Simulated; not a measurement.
`C[O][Mg][OH]` + `FBC[SiH3]` → `CC([SiH3])BF` + `[OH][Mg][OH]`  (formal exchange of groups at a C–O bond)

Calculated with an electronic-structure code (gas phase, PBE0-D4/def2-TZVP geometries, no zero-point term in ΔE). CBS: MP2 limit from def2 TZ/QZ plus the TZ coupled-cluster correction, frozen cores. DFT in def2-TZVPP. B3LYP here is the variant with VWN-RPA as its local correlation; programs differ in this. For Mg outer-core shells are correlated without core-valence functions, which leaves a few kJ/mol of doubt a bond. Each species was taken in one conformer, which may not be the lowest.

`C[O][Mg][OH]`:

Cartesian coordinates in Å:
```
C 0.120 -1.496 0.890
O 0.019 -0.322 0.180
Mg -0.117 1.172 -0.734
O -0.299 2.634 -1.707
H -0.437 -2.313 0.408
H -0.277 -1.393 1.910
H 1.164 -1.829 0.982
H -0.173 3.547 -1.929
```

`FBC[SiH3]`:

Cartesian coordinates in Å:
```
F 0.402 2.149 -1.119
B -0.439 1.437 -0.377
C -0.527 -0.092 -0.569
Si 0.617 -0.983 0.639
H -1.066 2.043 0.448
H -1.532 -0.465 -0.347
H -0.231 -0.405 -1.574
H 0.261 -0.638 2.040
H 2.030 -0.593 0.397
H 0.485 -2.452 0.461
```

`CC([SiH3])BF`:

Cartesian coordinates in Å:
```
C -0.164 -0.536 -1.411
C 0.363 -0.367 0.019
Si 0.294 1.465 0.499
B -0.421 -1.149 1.097
F 0.174 -1.499 2.233
H -1.231 -0.307 -1.466
H 0.351 0.120 -2.118
H -0.035 -1.562 -1.763
H 1.431 -0.611 0.090
H 1.061 2.245 -0.509
H -1.114 1.946 0.492
H 0.875 1.693 1.847
H -1.583 -1.438 0.989
```

`[OH][Mg][OH]`:

Cartesian coordinates in Å:
```
O -0.106 -0.473 1.698
Mg 0.002 0.001 0.000
O 0.118 0.479 -1.696
H -0.350 -0.374 2.609
H 0.336 0.367 -2.612
```

(1) Is it downhill or uphill in electronic energy at CCSD(T)/CBS, and by how much? (An estimate is asked.)

(2) What do these levels give: B3LYP-D4, PBE0, r2SCAN0, MP2/def2-TZVPP, HF/def2-QZVPP, SCS-MP2/def2-QZVPP? (An estimate is asked.)

Largest T1 diagnostic among the species: 0.012.

Answers

(1) Computed: Downhill: ΔE = -0.47 eV.

(2) The calculation gave: B3LYP-D4 -0.38, PBE0 -0.39, r2SCAN0 -0.41, MP2/def2-TZVPP -0.51, HF/def2-QZVPP -0.24, SCS-MP2/def2-QZVPP -0.45 eV.

The D4 term adds −0.07 eV with B3LYP and −0.04 eV with PBE0; it sums over pairs of atoms, weighted by their polarisabilities, and B3LYP, whose exchange is more repulsive, gets the larger term. At CCSD(T), def2-SVP lies +0.15 eV from the extrapolated value and def2-TZVPP +0.02 eV. Leaving LDA and LC-ωPBE aside and taking each functional with its dispersion term where it has one, the values, not all of them listed here, spread over 0.08 eV, from revPBE-D4 to BHLYP-D4. LDA lies −0.07 eV from PBE without D4.

Wall-clock times of runs on species here (5 to 13 atoms): revPBE-D4/def2-TZVPP single point (4 runs), 0.5 to 2.6 s each on 2 to 4 threads; BHLYP-D4/def2-TZVPP single point (4 runs), 0.65 to 3.8 s each on 2 to 4 threads; PBE0-D4/def2-TZVPP single point (4 runs), 0.6 to 3.6 s each on 2 to 4 threads; MP2/def2-QZVPP single point (2 runs), 26 to 27 s each on 2 to 4 threads; CCSD(T)/def2-QZVPP single point (2 runs), 6.5 to 85 s each on 2 to 4 threads, plus one NVIDIA H100 GPU for one of the runs; PBE0-D4/def2-TZVP vibrational analysis (4 runs), 14 s to 2.5 min each on 2 to 4 threads. They ran on various AMD EPYC, Arm Neoverse and Intel Xeon processors. The hosts and some GPUs were shared, so the times are rough. The program was a development build.
